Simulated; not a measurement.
Program: an electronic-structure code.

The input (input.yaml):

```yaml
accuracy: low
crystal:
  lattice:
    - [5.32, 0.0, 0.0]
    - [2.66, 4.607255, 0.0]
    - [0.0, 0.0, 17.93696]
  atoms:
    - { symbol: Zn, position: [0.0, 0.0, 0.0557508] }
    - { symbol: Zn, position: [0.5, 0.0, 0.0557508] }
    - { symbol: Zn, position: [0.0, 0.5, 0.0557508] }
    - { symbol: Zn, position: [0.5, 0.5, 0.0557508] }
    - { symbol: Zn, position: [-0.1666667, 0.3333333, 0.1933706] }
    - { symbol: Zn, position: [0.3333333, 0.3333333, 0.1933706] }
    - { symbol: Zn, position: [-0.1666667, 0.8333333, 0.1933706] }
    - { symbol: Zn, position: [0.3333333, 0.8333333, 0.1933706] }
    - { symbol: Zn, position: [0.0, 0.0, 0.3309903] }
    - { symbol: Zn, position: [0.5, 0.0, 0.3309903] }
    - { symbol: Zn, position: [0.0, 0.5, 0.3309903] }
    - { symbol: Zn, position: [0.5, 0.5, 0.3309903] }
    - { symbol: H, position: [0.3075185, 0.3418459, 0.5619452] }
    - { symbol: H, position: [0.2274935, 0.2526554, 0.5619452] }
basis:
  ecutwfc: 420.0
kpoints:
  mp_grid: { grid: [2, 2, 1] }
hamiltonian:
  xc: pbe
scf:
  occupations: { method: fermi_dirac, width: 0.15 }
  lower_state_search: "off"
  max_iter: 5
md:
  timestep: 0.75
  n_steps: 25
  ensemble: nve
  initial_velocities: zero
  seed: 361320
  initial_site_velocities:
    - { site: 12, velocity: [0.019887, 0.0, -0.0237] }
    - { site: 13, velocity: [0.019887, 0.0, -0.0237] }
  constraints: [{ sites: [0, 1, 2, 3] }]
```

Run as:

```bash
$ dft run input.yaml --threads 1 --pin off --max-ram 3072MiB --backend cpu --events-out ev --progress --plain --runs-dir out
```

**Question.** Does this input run?

**Answer.** The calculation stopped without meeting its thresholds.

```
[...]
Error: did not converge after 5 iterations: dr2 = 5.23e-4 (threshold 1.40e-8), under the density mixer `msr1`, which `scf.mixing.algorithm: auto` chose by the deck's other keys (type `scf.mixing.algorithm: msr1` to keep it); raise `scf.max_iter`, which need not help a stalled SCF, or adjust the mixing (`scf.mixing`) or, under a smearing, its width (`scf.occupations.width`, in either direction: another width is another result); this run sums exchange and correlation on more points than the dense …
```

The PBE dynamics run behind this (14 atoms in its input) lasted 7.3 s of wall time on one thread of Arm Neoverse V1, with a peak memory of 0.6 GiB. The host was shared, and the program was a development build.
